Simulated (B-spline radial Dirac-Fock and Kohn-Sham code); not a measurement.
Scattering functions of Sc³⁺

System: Sc³⁺ in the configuration [Ne] 3s2 3p6, inside a Watson sphere of charge -3 and radius 2 Å (a model of the Madelung potential; inside it an electron's potential energy is raised by 21.6 eV).

The run's input, task.json:

```json
{"items": [{
  "Z": 21,
  "q": 3,
  "cfg": [[1, 0, 2], [2, 0, 2], [2, 1, 6], [3, 0, 2], [3, 1, 6]],
  "A": 45,
  "rrms": 3.5459,
  "watson": [-3, 2.0],
  "do": ["scatter"],
  "s": [0.0, 0.05, 0.1, 0.15, 0.2, 0.25, 0.3, 0.35, 0.4, 0.45, 0.5, 0.6, 0.7, 0.8, 0.9, 1.0, 1.1, 1.2, 1.4, 1.6, 1.8, 2.0, 2.5, 3.0, 3.5, 4.0, 5.0, 6.0],
  "pz": [0, 0.1, 0.15, 0.21, 0.31, 0.45, 0.66, 0.96, 1.4, 2.0, 3.0, 4.4, 6.4, 9.3, 14.0, 20.0, 29.0, 42.0, 61.0, 89.0, 130.0],
  "hv_scatter": [1000, 8047.8, 10000, 17479.3, 20000, 50000, 100000, 1000000]
}]}
```

Launch: `python xray_run.py task.json out`

Calculated with an atomic code on a B-spline grid, using Dirac-Fock orbitals of the configuration average with a finite nucleus. f₀ is the Fourier transform of the spherical electron density, S the Waller-Hartree incoherent function, and s = sin θ/λ. The electron scattering factor follows from the Mott-Bethe formula f_e = 0.023934 Å⁻¹·(Z − f₀)/s².

```tsv
s (Å⁻¹)	f₀	S	f_e (Å)
0	18.000	0.000	–
0.05	17.772	0.265	30.905
0.1	17.120	0.995	9.286
0.15	16.134	2.030	5.177
0.2	14.935	3.191	3.629
0.25	13.651	4.343	2.814
0.3	12.394	5.414	2.289
0.35	11.240	6.380	1.907
0.4	10.235	7.238	1.610
0.45	9.391	7.994	1.372
0.5	8.701	8.654	1.177
0.6	7.690	9.729	0.885
0.7	7.001	10.565	0.684
0.8	6.465	11.260	0.544
0.9	5.983	11.878	0.444
1	5.511	12.445	0.371
1.1	5.042	12.969	0.316
1.2	4.582	13.448	0.273
1.4	3.734	14.265	0.211
1.6	3.031	14.904	0.168
1.8	2.491	15.392	0.137
2	2.095	15.763	0.113
2.5	1.534	16.382	0.075
3	1.279	16.781	0.052
3.5	1.125	17.080	0.039
4	0.998	17.314	0.030
5	0.769	17.631	0.019
6	0.576	17.806	0.014
```

f₀ starts at the number of electrons, 18, and has fallen to half at s ≈ 0.48 Å⁻¹. The sum of ⟨r²⟩ over the electrons is 12.53 bohr². For an ion f_e diverges as s goes to zero, because of the net charge.
